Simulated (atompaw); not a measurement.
## Cutoff test, vanadium (V), PAW (atompaw)

```
Element                 : vanadium (V)
Generator               : atompaw 4.2.0.5
Type                    : PAW
Functional              : PBEsol
Relativity              : scalar-relativistic
Frozen core             : [Ar]
Valence charge          : 5
Reference configuration : 3d3 4s1 4p0 (charge +1)
Partial waves           : 4s (bound): rc 3.00 bohr; 4s channel at 1.95 Ry: rc 2.25 bohr; 4p (bound, empty): rc 3.00 bohr; 4p channel at 4.8 Ry: rc 3.00 bohr; 3d (bound): rc 2.40 bohr; 3d channel at 1.6 Ry: rc 2.40 bohr
Local potential         : ultrasoft scheme with l = 3 at -0.5 Ry, radius 2.30 bohr
Core correction         : smooth core density matched at 2.05 bohr
Augmentation charge     : besselshape compensation charge, radius 2.50 bohr; PAW radius 3.00 bohr; waves and projectors: custom polynom vanderbiltortho
```

The pseudo-atom Hamiltonian at the reference potential is diagonalised in spherical Bessel functions j_l(qr) that vanish at 20 bohr, with q² up to the cutoff. All-electron valence levels (Ry): 4s -0.8013, 4p -0.5003, 3d -0.9301.

Problem. How do the lowest levels (Ry) of each channel move with the cutoff, and are there ghosts?

Solution.

```tsv
cutoff (Ry)	s #1	s #2	p #1	p #2	d #1	f #1	Σ f·Δε (mRy)
8	-0.8013	-0.2286	-0.5003	-0.1537	-0.6305	-0.0600	899.0
12	-0.8013	-0.2286	-0.5003	-0.1538	-0.9149	-0.0600	45.8
18	-0.8013	-0.2286	-0.5003	-0.1538	-0.9291	-0.0600	3.1
21	-0.8013	-0.2287	-0.5003	-0.1538	-0.9292	-0.0600	2.6
30	-0.8013	-0.2287	-0.5003	-0.1538	-0.9300	-0.0600	0.3
40	-0.8013	-0.2287	-0.5003	-0.1538	-0.9301	-0.0600	0.1
400	-0.8013	-0.2287	-0.5003	-0.1538	-0.9301	-0.0600	0.0
```

Result: no extra level below or beside the all-electron valence levels (s, p, d, f tested); 10 mRy is reached at 15 Ry and 1 mRy at 30 Ry.

The atompaw run behind this took 1.8 s (wall time) on one thread (processor not recorded).
